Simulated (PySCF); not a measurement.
# A survey of $^{15}$N NMR shifts

- geometry: GFN2-xTB
- NMR shieldings at PBE0/pcSseg-1/GIAO
- run in PySCF
- relativity neglected, averaged over atoms made equivalent by symmetry, fast rotation or ring inversion, isolated molecule, a single conformation

Shieldings were converted by a linear fit to measured shifts: $^{15}$N: δ = -148.07 − 0.921σ (rms 6.3 ppm, 71 shifts vs CH3NO2, solution or neat liquid). Occasional misses reach two or three times the rms, and more in compound classes unlike the fitted ones.

(1) Give the $^{15}$N shifts of `CCC(C#N)(C#N)CC`, `CN(C)c1ccccn1`, `NCc1cccc(N)c1`, `C[C@@](C#N)(C=O)[SiH]([SiH3])[SiH3]`, `C=NCC(=C)C(=C)N=C`, `CCc1cc(C)cnn1`.

(2) Match the shifts -86.1, -122.0, -369.1 ppm to `C=C[Si]1(N)OCCCO1`, `COC[SiH2]O[C@H](C)C#N`, `C/C(=N/[SiH3])[C@@H](C)OC=O`.

Results:

(1) 
```
                                                       compound                      environment  δ (ppm)
                                                CCC(C#N)(C#N)CC            nitrile nitrogen (×2)   -111.3
      [CH3:1][N:2]([CH3:3])[c:4]1[cH:5][cH:6][cH:7][cH:8][n:9]1  N9: pyridine-type ring nitrogen   -118.4
      [CH3:1][N:2]([CH3:3])[c:4]1[cH:5][cH:6][cH:7][cH:8][n:9]1        N2: aniline-type nitrogen   -318.5
    [NH2:1][CH2:2][c:3]1[cH:4][cH:5][cH:6][c:7]([NH2:8])[cH:9]1        N8: aniline-type nitrogen   -323.8
    [NH2:1][CH2:2][c:3]1[cH:4][cH:5][cH:6][c:7]([NH2:8])[cH:9]1               N1: amine nitrogen   -337.7
                            C[C@@](C#N)(C=O)[SiH]([SiH3])[SiH3]                 nitrile nitrogen   -114.4
[CH2:1]=[N:2][CH2:3][C:4](=[CH2:5])[C:6](=[CH2:7])[N:8]=[CH2:9]               N2: imine nitrogen    -13.4
[CH2:1]=[N:2][CH2:3][C:4](=[CH2:5])[C:6](=[CH2:7])[N:8]=[CH2:9]               N8: imine nitrogen    -16.1
      [CH3:1][CH2:2][c:3]1[cH:4][c:5]([CH3:6])[cH:7][n:8][n:9]1  N8: pyridine-type ring nitrogen     32.3
      [CH3:1][CH2:2][c:3]1[cH:4][c:5]([CH3:6])[cH:7][n:8][n:9]1  N9: pyridine-type ring nitrogen     14.3
```

(2) -86.1: C/C(=N/[SiH3])[C@@H](C)OC=O (imine nitrogen); -122.0: COC[SiH2]O[C@H](C)C#N (nitrile nitrogen); -369.1: C=C[Si]1(N)OCCCO1 (nitrogen bonded to Si, 2 H).

Run times: 9 timed runs behind this (PBE0/pcSseg-1 NMR shielding; inputs of 19 to 20 atoms) took 30 s to 1.7 min of wall time each (median 37 s), on one thread of various AMD EPYC, Arm Neoverse and Intel Xeon processors (where recorded). Some hosts were shared with other jobs.
